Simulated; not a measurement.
All-electron atom: neutral nobelium in [Rn] 5f14 7s2.

All-electron calculation, non-relativistic Kohn-Sham, LDA (Slater exchange, Perdew-Wang correlation), spin-polarised, spherical densities, point nucleus; relativity is left out, which matters for an element this heavy. Program: a radial shooting solver on a logarithmic mesh with Libxc functionals.

Energy parts (Ry):
| part | energy |
|---|---|
| total | -65566.4829 |
| kinetic | 65550.1620 |
| electron-nucleus | -155676.8737 |
| Hartree | 25571.1135 |
| exchange-correlation | -1010.8847 |

Orbitals (lengths in bohr, moments of r in powers of bohr; r(max) is where P^2 peaks):
| orbital | occ. | eigenvalue (Ry) | r(max) | <r> |
|---|---|---|---|---|
| 1s | 2 | -9142.628 | 0.009845 | 0.01482 |
| 2s | 2 | -1618.697 | 0.05311 | 0.06178 |
| 2p | 6 | -1571.951 | 0.04104 | 0.05202 |
| 3s | 2 | -421.1473 | 0.1426 | 0.1526 |
| 3p | 6 | -397.6597 | 0.1333 | 0.1443 |
| 3d | 10 | -353.6239 | 0.1034 | 0.1245 |
| 4s | 2 | -111.2507 | 0.3070 | 0.3199 |
| 4p | 6 | -99.99646 | 0.3027 | 0.3176 |
| 4d | 10 | -78.85898 | 0.2888 | 0.3102 |
| 4f | 14 | -49.21847 | 0.2398 | 0.2906 |
| 5s | 2 | -23.99411 | 0.6138 | 0.6426 |
| 5p | 6 | -19.34638 | 0.6274 | 0.6640 |
| 5d | 10 | -11.05086 | 0.6596 | 0.7212 |
| 6s | 2 | -2.98703 | 1.329 | 1.486 |
| 6p | 6 | -1.74755 | 1.461 | 1.692 |
| 5f | 14 | -1.16880 | 0.7570 | 0.9721 |
| 7s | 2 | -0.25729 | 3.813 | 4.493 |

The highest occupied level is 7s at -3.501 eV. The electron density at the nucleus is 7.677e+05 e/bohr^3. Summed over all electrons, <r^2> = 99.76 bohr^2, which gives a Langevin (diamagnetic) susceptibility term of -79 x 10^-6 cm^3/mol. The density falls to 0.001 e/bohr^3 at r = 5.35 bohr. Virial ratio -V/T = 2.00025.

Time and hardware: the calculation behind this needed 0.38 s (wall time) on one thread (processor not recorded).
